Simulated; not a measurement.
Input:

Input:
```yaml
crystal:
  periodic: [false, false, false]
  atoms:
    - {symbol: C, position_ang: [2.59631236, 0.62596370, -0.25360935]}
    - {symbol: C, position_ang: [1.31592218, -0.04889363, 0.23481991]}
    - {symbol: C, position_ang: [0.03883974, 0.55295131, -0.34619327]}
    - {symbol: C, position_ang: [-1.20696771, -0.28533131, 0.02168604]}
    - {symbol: O, position_ang: [-1.15577481, -1.50751758, -0.31884685]}
    - {symbol: C, position_ang: [-2.22641624, 0.37580949, 0.67528986]}
    - {symbol: H, position_ang: [2.60869363, 1.69073342, 0.00238013]}
    - {symbol: H, position_ang: [2.68265443, 0.55416888, -1.34244021]}
    - {symbol: H, position_ang: [3.49294779, 0.17067522, 0.18131672]}
    - {symbol: H, position_ang: [1.31941784, -1.11028341, -0.02393423]}
    - {symbol: H, position_ang: [1.26565152, 0.00573415, 1.32848146]}
    - {symbol: H, position_ang: [0.12396770, 0.55548372, -1.44166776]}
    - {symbol: H, position_ang: [-0.07067303, 1.59374512, -0.02062665]}
    - {symbol: H, position_ang: [-2.15324412, 1.43019421, 0.91384166]}
    - {symbol: H, position_ang: [-3.12935932, -0.15330794, 0.96146451]}
basis:
  gaussian:
    orbitals: aug-cc-pVDZ
total_charge: -1
magnetization: {spin_polarized: false}
correlation: {method: ccsd_t, electrons: outside_noble_gas}
output: {forces: true}
```

Problem. Which total energy does the run end on?

Solution. -270.49176 Eh (CCSD(T)/aug-cc-pVDZ). The basis has 219 functions.
